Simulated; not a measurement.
Someone meant to run CAM-B3LYP/3-21G on F$_{5}$V, charge -1, doublet, geometry from GFN2-xTB (such geometries of metal compounds can be far from the true shape) (the multiplicity is a formal guess) (a gas-phase anion, which may not be bound at this level).

Input for the program:
Input:
```yaml
crystal:
  periodic: [false, false, false]
  atoms:
    - {symbol: V, position_ang: [-0.04400131, 0.01663106, 0.05716659]}
    - {symbol: F, position_ang: [1.15069488, -0.70721391, 1.22506816]}
    - {symbol: F, position_ang: [-1.27335509, 0.75357547, -1.06570778]}
    - {symbol: F, position_ang: [0.30892726, 1.53062156, 0.64915148]}
    - {symbol: F, position_ang: [1.02144574, -0.38607311, -1.32706432]}
    - {symbol: F, position_ang: [-1.09526499, -1.23341159, 0.37246005]}
basis:
  gaussian:
    orbitals: 3-21G.json
hamiltonian:
  xc: cam_b3lyp
total_charge: -1
magnetization: {spin_polarized: true, initial_magnetization: 1}
accuracy: tight
```
The basis file holds 3-21G in the JSON format of the Basis Set Exchange.

It wrote (shortened):

```
Error: YAML parse error: error: line 17 column 1: unknown variant `tight`, expected one of low, medium, high
  --> <input>:17:1
   |
15 | total_charge: -1
16 | magnetization: {spin_polarized: true, initial_magnetization: 1}
17 | accuracy: tight
   | ^ unknown variant `tight`, expected one of low, medium, high
```

Q: Why isn't this the intended calculation, and what should change?

A: accuracy has a value that isn't offered. The program stops before any SCF cycle: `Error: YAML parse error: error: line 17 column 1: unknown variant 'tight', expected one of low, medium, high`. Mend: low, medium or high.
```diff
 magnetization: {spin_polarized: true, initial_magnetization: 1}
-accuracy: tight
```
The mended run converges to -1436.23041 Eh.
